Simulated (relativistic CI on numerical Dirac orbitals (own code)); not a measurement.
# One change at a time: Fl XXXVII

Base calculation: Dirac-Coulomb-Breit CI, orbitals from a KLI potential per configuration, model QED, unscaled Slater integrals.

Configurations in the expansion (outside the closed core [Kr] 4d10 4f14): 5s2 5p6 5d10, 5s2 5p6 5d9 5f, 5s2 5p6 5d9 6s, 5s2 5p6 5d9 5g, 5s2 5p5 5d10 5f, 5s2 5p6 5d9 6p, 5s2 5p5 5d10 5g, 5s 5p6 5d10 5f, 5s2 5p6 5d9 6d, 5s2 5p5 5d10 6s, 5s 5p6 5d10 5g, 5s2 5p6 5d9 6f, 5s2 5p6 5d9 7s, 5s2 5p5 5d10 6p, 5s2 5p6 5d9 7p, 5s2 5p6 5d9 6g, 5p6 5d10 5f2, 5p6 5d9 5f3, 5p6 5d9 5f2 6s, 5p6 5d9 5f2 5g, 5p5 5d10 5f3, 5p6 5d9 5f2 6p, 5p5 5d10 5f2 5g. Double excitations out of closed p, d and f shells are left out; levels of such configurations are missing from the list, as are those of other unlisted configurations, and high levels can miss mixing partners. These lack a partner that the ground configuration has and come out too high: 5s2 5p6 5d9 6d, 5s2 5p5 5d10 6s, 5s2 5p6 5d9 6f, 5s2 5p6 5d9 7s, 5s2 5p5 5d10 6p.

The lowest level and the first level of each name with at least 55 % of one term (blank where a level has no safe partner in the second run):

```
               Level  Base (cm⁻¹)  Shift (cm⁻¹)
   5s2 5p6 5d10 1S_0            0             0
5s2 5p6 5d9 5f 3P°_0      1657848         -1280
5s2 5p6 5d9 5f 3P°_1      1681435         -1282
5s2 5p6 5d9 5f 3H°_5      1707580         -1284
5s2 5p6 5d9 5f 3F°_3      1731345         -1277
5s2 5p6 5d9 5f 3H°_6      1777772         -1328
5s2 5p6 5d9 5f 3F°_4      1812825         -1320
5s2 5p6 5d9 5f 3G°_5      1825767         -1322
5s2 5p6 5d9 5f 3D°_1      1894332         -1331
5s2 5p6 5d9 5f 3H°_4      2032524         -1383
 5s2 5p6 5d9 6s 3D_3      2032996         -3558
 5s2 5p6 5d9 6s 1D_2      2045755         -3524
5s2 5p6 5d9 5f 3G°_3      2083781         -1380
5s2 5p6 5d9 5f 1P°_1      2337588         -1281
```

At this charge energies of transitions that change n are usually good to better than 1 %, and those within a shell (Δn = 0) to a few per cent.

Problem. One thing was changed in a second run, which moved the levels as shown. Which?
A. QED terms removed
B. configuration mixing switched off
C. Breit term removed
D. one mean potential for all configurations

Solution. D. One mean potential for all configurations. One potential for all configurations removes the relaxation of the orbitals, which moves whole configurations and changes the integrals a little.

LS names give the leading component of a level, which can be under half, so a name can repeat, a term be missing and a line seem to break the LS rules.

Time and hardware: of two timed runs behind this, the shorter took 3.2 s of wall time and the longer 4.5 s, on one thread of Arm Neoverse V2. The hosts were shared with other jobs, which can slow a run.
